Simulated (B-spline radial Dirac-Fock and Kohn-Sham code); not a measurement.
**Core-level shifts of actinium with charge state**

Calculated with a radial atomic solver, using relaxed Dirac-Fock hole states (ΔSCF) with Breit and QED corrections and a finite nucleus. Each ion is free and in its tabulated ground configuration. No correlation.

Reference: Ac⁵⁸⁺, [Ar] 3d10 4s2 4p1, with K 110254.2 eV, L2 22528.0 eV, L3 19301.0 eV, M1 8250.7 eV, M2 7917.6 eV, Kα1 (K-L3) 90953.2 eV, Kβ1 (K-M3) 103114.6 eV. Shifts from it, in eV (a dash: the subshell is empty, belongs to an open shell averaged over j, or its hole state is left out as unreliable):

```csv
ion,configuration,K,L2,L3,M1,M2,Kα1,Kβ1
Ac⁵⁹⁺,[Ar] 3d10 4s2,+119.8,+109.4,+107.4,+94.2,+94.7,+12.39,+26.98
Ac⁶⁰⁺,[Ar] 3d10 4s1,+238.5,+220.9,+217.1,–,+192.3,+21.42,+49.92
Ac⁶¹⁺,[Ar] 3d10,+362.9,+333.3,+327.5,+282.8,+290.5,+35.42,+78.08
Ac⁶²⁺,[Ar] 3d9,+573.7,+539.5,+530.7,+436.5,+447.2,+42.98,+139.78
Ac⁶³⁺,[Ar] 3d8,?,?,?,?,?,?,?
Ac⁶⁴⁺,[Ar] 3d7,+1002.6,+958.8,+943.5,+747.7,+764.7,+59.09,+266.74
Ac⁶⁵⁺,[Ar] 3d6,+1220.8,+1171.8,+1153.1,+905.1,+925.5,+67.65,+332.02
Ac⁶⁶⁺,[Ar] 3d5,+1441.4,+1387.0,+1364.9,+1063.7,+1087.6,+76.55,+398.49
```

Task: Give the missing shifts for Ac⁶³⁺.

Result: K +786.9, L2 +748.0, L3 +736.0, M1 +591.5, M2 +605.3, Kα1 +50.87, Kβ1 +202.66 (eV).

Over this range K (1s) moves by +1441.4 eV and Kα1 by +76.5 eV: a line is a difference of two levels that shift in the same direction.
